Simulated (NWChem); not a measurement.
```csv
,SMILES,formula,geometry optimised at
A,CS[Te]F,CH3FSTe,PBE0/def2-SVP
B,[Si](OC)Br,"CH3BrOSi, singlet",PBE0/def2-SVP
C,CO[Si]I,"CH3IOSi, singlet",PBE0/def2-SVP
D,CO[SiH],"CH4OSi, singlet",PBE0/def2-SVP
```

Question: Rank by lowest singlet excitation energy, lowest first, as NWChem gives it at B3LYP/def2-SVPD, TDA; def2 core potentials past Kr. Flexible species stand in one conformer each, which need not be the lowest.

Answer: A (2.85 eV), D (3.40 eV), C (3.71 eV), B (4.40 eV)
